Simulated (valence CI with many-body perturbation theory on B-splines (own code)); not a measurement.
E1 line list for Rg⁹⁷⁺

Calculated by valence CI with perturbative core correlation (CI+MBPT): four valence electrons over a frozen Dirac-Fock core [Ne], a basis of 11 s, 11 p, 10 d, 8 f, 5 g, 2 h functions for each j, with the one-electron correlation potential Σ1, the two-electron term Σ2, the three-electron term Σ3, Breit, model QED; selected CI, second order for the rest, scaled by the run's own slope (own B-spline code, finite nucleus).

The last digits are not significant, and no measured levels were compared; by estimate large intervals hold to a few tenths of a per cent, small ones and those within an open d or f shell to about a per cent. Among the levels kept, up to 900 cm⁻¹ of a level comes from second order outside the variational space, and about a tenth of that is noise between levels of different J, which matters for small intervals. The start configuration was taken from a lighter ion of the sequence.

Lines 101 to 150 of 535 in falling wavelength, among levels below 10020 eV, chosen from the strongest by gf and those to the six lowest levels. Wavelengths and rates use the calculated energies. Electric multipoles are in the length gauge, E1 and E2 with the static RPA response of the core. Weak lines are less certain than strong ones. Lines between different terms over intervals too small for the method are left out, as are lines whose strength nearly cancels. Where a level lies close to another of its J and parity, the split of strength between their lines is uncertain. The highest levels of a list are the least certain.

Levels are named by their leading jj configuration (3d3/2^4 stands for four electrons in 3d with j = 3/2), which in mixed levels can hold well under half, so a name can repeat and another be missing. Letters in brackets count levels of one name in rising energy.

```csv
λ vac (Å),Upper,Lower,A (s⁻¹),log gf,Branch %
13.42,(3s^2 3d3/2 3d5/2) J=2,(3s^2 3p3/2 3d3/2) J=1,2.18e+12,-0.53,0.8
13.42,(3s 3p1/2 3p3/2 3d5/2) J=4 [b],(3s 3p1/2 3p3/2^2) J=3,1.82e+12,-0.36,15.9
13.40,(3s 3p3/2^2 3d5/2) J=2 [a],(3s 3p3/2^3) J=2,4.03e+12,-0.27,6.8
13.39,(3s 3p1/2 3d3/2 3d5/2) J=2 [a],(3s 3p1/2 3p3/2 3d3/2) J=1 [a],1.63e+12,-0.66,23.5
13.38,(3s 3p1/2 3d5/2^2) J=3 [b],(3s 3p1/2 3p3/2 3d5/2) J=3 [c],7.68e+11,-0.84,8.5
13.38,(3s 3p3/2^2 3d5/2) J=3 [b],(3s 3p3/2^3) J=2,8.95e+11,-0.77,0.6
13.38,(3p1/2^2 3p3/2 3d5/2) J=1,(3p1/2^2 3p3/2^2) J=0,1.98e+12,-0.80,11.8
13.38,(3s^2 3p1/2 3d5/2) J=2,(3s^2 3p1/2 3p3/2) J=1,2.96e+12,-0.40,88.6
13.38,(3s 3p1/2 3d5/2^2) J=3 [a],(3s 3p1/2 3p3/2 3d5/2) J=2 [b],7.47e+11,-0.85,11.8
13.37,(3s 3p1/2 3d3/2 3d5/2) J=2 [c],(3s 3p1/2 3p3/2 3d3/2) J=1 [c],1.38e+12,-0.73,1.0
13.36,(3s 3p1/2^2 3d5/2) J=3,(3s 3p1/2^2 3p3/2) J=2,2.71e+12,-0.30,93.5
13.36,(3s 3p1/2 3p3/2 3d5/2) J=2 [c],(3s 3p1/2 3p3/2^2) J=1 [a],3.01e+12,-0.39,14.6
13.33,(3s 3p1/2 3d3/2 3d5/2) J=5,(3s 3p1/2 3p3/2 3d3/2) J=4,2.85e+12,-0.08,95.6
13.32,(3s 3p1/2 3d3/2 3d5/2) J=3 [a],(3s 3p1/2 3p3/2 3d3/2) J=2 [a],2.48e+12,-0.34,61.0
13.32,(3s 3p3/2^2 3d5/2) J=2 [c],(3s 3p3/2^3) J=1,5.62e+12,-0.13,2.2
13.31,(3p1/2^2 3p3/2 3d5/2) J=3,(3s 3p1/2 3p3/2 3d3/2) J=2 [b],3.47e+12,-0.19,22.0
13.31,(3s 3p1/2 3d5/2^2) J=2 [a],(3s 3p1/2 3p3/2 3d5/2) J=3 [a],8.30e+11,-0.96,12.4
13.31,(3s^2 3d3/2 3d5/2) J=1,(3s^2 3p3/2 3d3/2) J=1,1.48e+12,-0.93,0.6
13.30,(3s 3p1/2 3p3/2 3d5/2) J=1 [c],(3s 3p1/2 3p3/2^2) J=1 [a],1.95e+12,-0.81,15.8
13.30,(3s^2 3d3/2 3d5/2) J=1,(3s^2 3p3/2 3d3/2) J=0,1.61e+12,-0.89,0.7
13.30,(3s 3p1/2 3p3/2 3d5/2) J=3 [a],(3s 3p1/2 3p3/2^2) J=2 [a],4.15e+12,-0.11,81.7
13.30,(3s 3p1/2 3d3/2 3d5/2) J=4 [b],(3s 3p1/2 3p3/2 3d3/2) J=3 [a],1.34e+12,-0.49,10.6
13.30,(3s 3p1/2 3d3/2 3d5/2) J=2 [c],(3s 3p1/2 3p3/2 3d3/2) J=1 [b],1.04e+12,-0.86,0.7
13.27,(3s 3p1/2 3p3/2 3d5/2) J=2 [c],(3s 3p1/2 3p3/2^2) J=2 [b],9.84e+11,-0.89,4.8
13.26,(3s 3p1/2 3p3/2 3d5/2) J=1 [b],(3s 3p1/2 3p3/2^2) J=0,1.82e+12,-0.84,5.0
13.24,(3s 3p1/2 3d3/2 3d5/2) J=1 [a],(3s 3p1/2 3p3/2 3d3/2) J=1 [a],1.45e+12,-0.94,39.2
13.23,(3s 3p1/2 3p3/2 3d5/2) J=3 [d],(3s 3p1/2 3p3/2^2) J=2 [b],3.24e+12,-0.23,3.0
13.23,(3p1/2^2 3d3/2 3d5/2) J=4,(3s 3p1/2 3d3/2^2) J=3,9.01e+11,-0.67,26.9
13.23,(3s^2 3p3/2 3d5/2) J=3,(3s^2 3p3/2^2) J=2,5.42e+12,0.00,96.5
13.22,(3s 3p1/2 3d3/2 3d5/2) J=2 [a],(3s 3p1/2 3p3/2 3d3/2) J=2 [a],1.19e+12,-0.81,17.1
13.22,(3p1/2^2 3d5/2^2) J=4,(3s 3p1/2 3d3/2 3d5/2) J=4 [b],4.94e+11,-0.93,8.6
13.22,(3s 3p1/2 3d3/2 3d5/2) J=4 [c],(3s 3p1/2 3p3/2 3d3/2) J=4,4.35e+11,-0.99,3.8
13.20,(3s 3p1/2 3d5/2^2) J=1 [b],(3s 3p1/2 3p3/2 3d5/2) J=1 [c],1.78e+12,-0.85,20.8
13.20,(3s 3p1/2 3d3/2 3d5/2) J=1 [a],(3s 3p1/2 3p3/2 3d3/2) J=0,1.66e+12,-0.89,44.8
13.19,(3s^2 3d5/2^2) J=0,(3s^2 3p3/2 3d5/2) J=1,7.28e+12,-0.72,96.1
13.17,(3p1/2^2 3d5/2^2) J=2,(3p1/2^2 3p3/2 3d5/2) J=2,2.65e+12,-0.46,41.5
13.17,(3s 3p1/2 3p3/2 3d5/2) J=4 [c],(3s 3p1/2 3p3/2^2) J=3,2.77e+12,-0.19,6.3
13.17,(3s 3p1/2 3d3/2 3d5/2) J=4 [d],(3s 3p1/2 3p3/2 3d3/2) J=3 [c],1.89e+12,-0.35,0.8
13.16,(3s 3p1/2 3d5/2^2) J=3 [a],(3s 3p1/2 3p3/2 3d5/2) J=3 [b],3.16e+12,-0.24,50.0
13.15,(3s^2 3d3/2 3d5/2) J=4,(3s^2 3p3/2 3d3/2) J=3,2.97e+12,-0.16,1.4
13.15,(3s 3p1/2 3d5/2^2) J=2 [b],(3s 3p1/2 3p3/2 3d5/2) J=2 [b],1.95e+12,-0.60,23.9
13.14,(3s 3p1/2 3d5/2^2) J=1 [b],(3s 3p1/2 3p3/2 3d5/2) J=2 [c],1.29e+12,-1.00,15.0
13.11,(3p1/2^2 3d5/2^2) J=0,(3p1/2^2 3p3/2 3d5/2) J=1,4.48e+12,-0.94,58.8
13.11,(3s^2 3d5/2^2) J=2,(3s^2 3p3/2 3d5/2) J=2,4.22e+12,-0.26,62.5
13.10,(3s^2 3d5/2^2) J=4,(3s^2 3p3/2 3d5/2) J=4,1.70e+12,-0.41,27.3
13.09,(3s 3p1/2 3d5/2^2) J=2 [a],(3s 3p1/2 3p3/2 3d5/2) J=2 [a],3.80e+12,-0.31,57.0
13.08,(3s 3p3/2^2 3d5/2) J=3 [c],(3s 3p3/2^3) J=2,4.09e+12,-0.13,1.9
13.08,(3s 3p1/2 3d5/2^2) J=5,(3s 3p1/2 3p3/2 3d5/2) J=5,1.54e+12,-0.36,28.2
13.02,(3p1/2^2 3d5/2^2) J=4,(3s 3p1/2 3d3/2 3d5/2) J=4 [a],7.03e+11,-0.79,12.3
13.01,(3s 3p3/2^2 3d5/2) J=2 [b],(3s 3p3/2^3) J=2,7.70e+11,-1.01,0.6
```

Timing: the run behind this took 2.9 min (wall time) on one thread of Intel Xeon Platinum 8259CL (Skylake/Cascade Lake). The host was shared with other jobs, which can slow a run.
